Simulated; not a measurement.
Starting geometry of a relaxation: Ga2F4, start arrangement: two monomers face to face.

```xyz
6

Ga     0.0000     0.0000    -1.7200
Ga     0.0000     0.0000     1.7200
F      1.7900     0.0000    -1.7200
F     -1.7900     0.0000    -1.7200
F      0.0000     1.7900     1.7200
F      0.0000    -1.7900     1.7200
```
Charge 0, spin multiplicity 1.

Where does a relaxation with PBE-D3(BJ)/def2-TZVP, restricted as run take it?

After 10 energy evaluations the energy has fallen by 3.12 eV and the atoms rearrange to a network that is three-dimensional, 5 bonds (4 F with 1 neighbour, 2 Ga with 3 neighbours), SMILES [F][Ga]([F])[Ga]([F])[F]. Against the start: Newly counted as bonds: Ga1–Ga2 (3.44 → 2.44 Å). The end point (D2d): minimum.

Final geometry:
```xyz
6

Ga     0.0000     0.0000    -1.2180
Ga     0.0000     0.0000     1.2180
F      1.4803     0.0000    -2.1746
F     -1.4803     0.0000    -2.1746
F      0.0000     1.4803     2.1746
F      0.0000    -1.4803     2.1746
```

Bonds are judged by distance (1.2 times the sum of covalent radii, 1.32 for bridging hydrogen, 1.5 where pieces are held stiffly; atoms across a flat four-ring of two O, N, S or halogen bridges, and doubly bridged s-block atoms, are not joined).
